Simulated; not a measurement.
Question: The mean radii <r> (bohr) of the occupied orbitals of an atom or ion are listed with their occupations. All-electron calculation, scalar-relativistic Kohn-Sham, PBE, spin-unpolarised, spherical densities, point nucleus. Program: a radial shooting solver on a logarithmic mesh with Libxc functionals.

orbital  occ.      <r>
1s          2  0.01236
2s          2  0.05189
2p          6  0.04936
3s          2   0.1341
3p          6   0.1401
3d         10   0.1278
4s          2   0.2886
4p          6   0.3140
4d         10   0.3247
4f         14   0.3156
5s          2   0.5883
5p          6   0.6660
5d         10   0.7693
6s          2    1.269
6p          6    1.551
5f          8    1.080

Name the element and its charge.

Answer: Z = 98, californium, charge +4: Cf4+ in [Rn] 5f8. The 1s radius gives Z: for a bare nucleus <r> = (2 gamma + 1)/(2Z) with gamma = sqrt(1 - (Z/c)^2), 0.01223 bohr for Z = 98, and screening makes it slightly larger (0.01236 here). The occupations add up to 94, and the charge is Z minus that.

Cost: the calculation behind this needed 0.2 s (wall time) on one thread (processor not recorded).
